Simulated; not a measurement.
Reaction (formal exchange of groups at a Ti–Br bond): `[F][Ti]([F])([Cl])[Br]` + `CC(C)=CCl` → `[F][Ti]([F])([Cl])[Cl]` + `CC(C)=CBr`

Calculated with an electronic-structure code (gas phase, PBE0-D4/def2-TZVP geometries, no zero-point term in ΔE). CCSD(T)/CBS adds triple-zeta CCSD(T) − MP2 to the extrapolated MP2 energy (def2 sets, frozen cores). Functionals use def2-TZVPP. B3LYP here is the variant with VWN-RPA as its local correlation; programs differ in this. For Br, Ti outer-core shells are correlated without core-valence functions, which leaves a few kJ/mol of doubt a bond. Scalar relativity is left out up to krypton.

| level | ΔE (kJ/mol) | difference from CCSD(T)/CBS |
| --- | --- | --- |
| PBE-D4 | -2.3 | 1.4 |
| r2SCAN-D4 | -2.4 | 1.3 |
| PBE0-D4 | -2.1 | 1.6 |
| B3LYP-D4 | -3.6 | 0.1 |
| ωB97X-V | -5.1 | -1.4 |
| ωB97M-V | -5.0 | -1.3 |
| B2PLYP | -2.7 | 1.0 |
| PBE | -2.2 | 1.5 |
| r2SCAN | -2.3 | 1.4 |
| PBE0 | -2.1 | 1.6 |
| B3LYP | -3.4 | 0.3 |
| HF/def2-TZVPP | -5.0 | -1.3 |
| MP2/def2-TZVPP | -4.8 | -1.1 |
| SCS-MP2/def2-TZVPP | -5.8 | -2.1 |
| CCSD/def2-TZVPP | -7.3 | -3.6 |
| CCSD(T)/def2-TZVPP | -6.2 | -2.5 |
| HF/def2-QZVPP | -5.0 | -1.3 |
| MP2/def2-QZVPP | -3.4 | 0.3 |
| SCS-MP2/def2-QZVPP | -4.8 | -1.1 |
| HF/CBS(def2) | -5.0 | -1.3 |
| MP2/CBS(def2) | -2.3 | 1.4 |
| CCSD/CBS(def2) | -4.8 | -1.1 |
| CCSD(T)/CBS | -3.7 | 0 |

Largest T1 diagnostic among the species: 0.024, so the coupled-cluster value is less sure than usual.

CCSD(T)/CBS has its own doubt, a few kJ/mol and more with outer-core shells, so smaller differences from it don't rank the levels.

Wall times of runs on species here (5 to 12 atoms): PBE-D4/def2-TZVPP single point (4 runs), 2 to 6 s each; r2SCAN-D4/def2-TZVPP single point (4 runs), 3.7 to 9.1 s each; MP2/def2-QZVPP single point (4 runs), 10 to 75 s each; CCSD(T)/def2-TZVPP single point (4 runs), 69 s to 7.5 min each. They ran on 4 threads of various AMD EPYC, Arm Neoverse and Intel Xeon processors. The hosts were shared with other jobs. The program was a development build.
